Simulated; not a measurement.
The fermium ion Fm59+, configuration [Kr] 4d5.

All-electron calculation, scalar-relativistic Kohn-Sham, PBE, spin-polarised, spherical densities, finite nucleus; open shells are filled with parallel spins first (spin-orbit coupling, left out, can overturn this in heavy ions); Fermi nuclear charge, rms radius 5.89 fm (estimated from 0.836 A^(1/3) + 0.57 fm). Program: a radial shooting solver on a logarithmic mesh with Libxc functionals.

Energy parts (hartree):
| part | energy |
|---|---|
| total | -31941.2551 |
| kinetic | 39608.7690 |
| electron-nucleus | -77013.6062 |
| Hartree | 5875.4532 |
| exchange-correlation | -411.8711 |

Orbitals (lengths in bohr, moments of r in powers of bohr):
orbital  occ.  eigenvalue (hartree)  <1/r>
1s up       1             -5361.759  143.7
1s down     1             -5361.753  143.7
2s up       1             -1135.056  33.96
2s down     1             -1134.750  33.97
2p up       3             -936.5381  26.92
2p down     3             -936.2655  26.93
3s up       1             -381.3412  12.54
3s down     1             -381.1836  12.54
3p up       3             -326.7815  10.61
3p down     3             -326.6063  10.61
3d up       5             -286.5764  9.727
3d down     5             -286.3095  9.726
4s up       1             -176.3537  5.959
4s down     1             -175.5911  5.959
4p up       3             -156.5817  5.237
4p down     3             -155.8337  5.231
4d up       5             -140.6115  4.842
4d down     0             -139.8600  4.839

The highest occupied level is 4d up at -3826.2 eV. The electron density at the nucleus is 1.368e+07 e/bohr^3 (large components only). Spin moment in Bohr magnetons: 5. The density falls to 0.001 e/bohr^3 at r = 0.77 bohr. The spin density at the nucleus is -323.9 e/bohr^3 (1s -31.0, 2s -322.7, 3s 38.6, 4s -8.7). Summed over all electrons, <r^2> = 1.465 bohr^2, which gives a Langevin (diamagnetic) susceptibility term of -1.16 x 10^-6 cm^3/mol.

The calculation behind this took 0.19 s of wall time on one thread (processor not recorded).
